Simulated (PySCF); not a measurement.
Compound: C3H7O2Si (doublet state).
Geometry (GFN2-xTB, Å), atoms numbered from 1 in this order:
```
atom  x, y, z in Å
C1     2.1523   -1.3461   -0.5331
C2     1.3143   -0.3716   -0.6621
Si3    0.2629    1.0062   -0.0224
O4     0.5617    2.3983   -0.7950
O5    -1.3019    0.6640   -0.3335
C6    -2.0210   -0.4497    0.0856
H7     2.4724   -1.9507   -1.3752
H8     2.6124   -1.6379    0.4100
H9     0.4781    1.3419    1.3852
H10    0.1254    2.5841   -1.6220
H11   -1.5229   -1.3743   -0.2191
H12   -2.1274   -0.4569    1.1737
H13   -3.0107   -0.4068   -0.3710
```

The hyperfine couplings belong to this conformer and change with its torsions.

As a line formula: `C=[C][Si@@H](O)OC` [radical].

Computed with UKS B3LYP, pcH-1 on C H O Si, non-relativistic, mean-field spin-orbit, GIAO (PySCF 2.14.0). Isolated species at its GFN2-xTB geometry (one conformer only). A GFN2-xTB geometry isn't a minimum of the functional, and hyperfine couplings can be far from their values at a DFT geometry. Stability of the SCF solution: not tested.

Principal values of hyperfine tensors in MHz (contact, dipolar and spin–orbit terms together), for some of the nuclei:

```json
{"atom": "H7", "isotope": "1H", "A1": "154.24", "A2": "155.76", "A3": "169.64"}
{"atom": "C2", "isotope": "13C", "A1": "68.41", "A2": "85.90", "A3": "286.28"}
{"atom": "H9", "isotope": "1H", "A1": "60.84", "A2": "63.74", "A3": "69.74"}
{"atom": "C1", "isotope": "13C", "A1": "-61.49", "A2": "-42.19", "A3": "-33.11"}
{"atom": "Si3", "isotope": "29Si", "A1": "9.39", "A2": "23.19", "A3": "27.21"}
{"atom": "O5", "isotope": "17O", "A1": "-3.16", "A2": "-2.57", "A3": "-2.22"}
{"atom": "O4", "isotope": "17O", "A1": "-2.15", "A2": "-0.89", "A3": "-0.55"}
{"atom": "H10", "isotope": "1H", "A1": "-2.75", "A2": "-2.16", "A3": "3.54"}
```

(1) Give the isotropic coupling of each nucleus in MHz and in mT (g = 2.0022), and the anisotropic part.

(2) What spin density at the nucleus of C1 lies behind its contact coupling (g_N = 1.40482)?

(3) H8 (1H, g_N = 5.58569) isn't in the table. Its spin density at the nucleus is 0.04248 bohr⁻³. What is its contact coupling?

(4) Name the largest traceless tensor T of the table and describe it.

(5) What first-order splitting does H7 cause when the field lies along A1, A2 or A3 of its tensor (g taken as isotropic, no quadrupole term)?

Answers

(1) a_iso is a third of the trace, T = A − a_iso, and a(mT) = a(MHz)/(g × 13.996). The tensors hold a spin–orbit part: the run splits a_iso into a_FC + a_SO, and T includes its anisotropic share.

| atom | a_iso (MHz) | a_FC | a_SO | a_iso (mT) | T1 | T2 | T3 |
| --- | --- | --- | --- | --- | --- | --- | --- |
| H7 | 159.88 | 159.88 | 0.00 | 5.705 | -5.64 | -4.12 | 9.76 |
| C2 | 146.87 | 147.01 | -0.15 | 5.241 | -78.45 | -60.97 | 139.42 |
| H9 | 64.77 | 64.77 | 0.00 | 2.311 | -3.93 | -1.03 | 4.97 |
| C1 | -45.60 | -45.60 | 0.00 | -1.627 | -15.89 | 3.41 | 12.49 |
| Si3 | 19.93 | 19.92 | 0.01 | 0.711 | -10.54 | 3.26 | 7.28 |
| O5 | -2.65 | -2.65 | 0.00 | -0.095 | -0.51 | 0.08 | 0.43 |
| O4 | -1.20 | -1.19 | 0.00 | -0.043 | -0.95 | 0.30 | 0.64 |
| H10 | -0.46 | -0.46 | 0.00 | -0.016 | -2.29 | -1.71 | 4.00 |

(2) a_FC = 800.24 MHz bohr³ × g_N × ρ(0)/(2S). With a_FC = -45.60 MHz and 2S = 1, ρ(0) = -0.04056 bohr⁻³.

(3) By the same relation, a_FC = 189.9 MHz. Its full tensor has the principal values 185.25, 187.55, 196.83 MHz.

(4) C2: -78.5, -61.0, 139.4 MHz (the dipolar term alone has -78.4, -60.9, 139.3), rhombic: the two smaller values differ by 13 % of the largest.

(5) 2 lines (I = 1/2), spaced by |A_i|/(g × 13.996): 5.50, 5.56, 6.05 mT along the axes of A1, A2 and A3.

Time and hardware: the PySCF run behind this (13 atoms in its input) took 95 s (wall time) on one thread of AMD EPYC, with a peak memory of 0.87 GiB. The host was shared with other jobs, which can slow a run.
